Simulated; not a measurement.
The numbers below are computed, except where a source is named.
Tb, 65 electrons, occupied as [Xe] 4f9 6s1.5 6p0.5 (fractional occupations, a model configuration). Level of theory: scalar-relativistic Kohn-Sham, r2SCAN, spin-polarised, spherical densities, finite nucleus; open shells are filled with parallel spins first (spin-orbit coupling, left out, can overturn this in heavy ions); meta-GGA in the generalised Kohn-Sham scheme; Fermi nuclear charge, rms radius 5.06 fm (a radial shooting solver on a logarithmic mesh with Libxc functionals).

Normalised radial functions P(r) = r R(r), r in bohr:

```
   r/bohr * 5p up, o 6s down, + 4f down (the largest magnitude, 1.04, reaches the edge; | marks zero, & curves that meet)
 0.004444                             &o
 0.007182                             +&
  0.01161                             +o*
  0.01876                             +o *
  0.03031                             &    *
  0.04899                           o +     *
  0.07917                            o|+*
   0.1269                        *    |o  +
   0.2051                      *      | o        +
   0.3315                           o |      *             +
   0.5357                           o |         *                +
   0.8657                 *           |    o                 +
    1.399     *                       |  o          +
    2.261                *    o       |      +
    3.625               o          *  |  +
    5.858                    o        *+
    9.467                           o &
     15.3                             &
```

5p up: eigenvalue -27.202 eV, 3 radial nodes at r = 0.0928, 0.273, 0.688 bohr, <r> = 1.55 bohr, 90 % of the charge inside 2.28 bohr. 6s down: eigenvalue -3.501 eV, 5 radial nodes at r = 0.0261, 0.103, 0.269, 0.627, 1.62 bohr, <r> = 4.32 bohr, 90 % of the charge inside 6.40 bohr. 4f down: eigenvalue -0.580 eV, 0 radial nodes, <r> = 0.973 bohr, 90 % of the charge inside 1.75 bohr.

The calculation behind this took 0.68 s on one thread (processor not recorded).
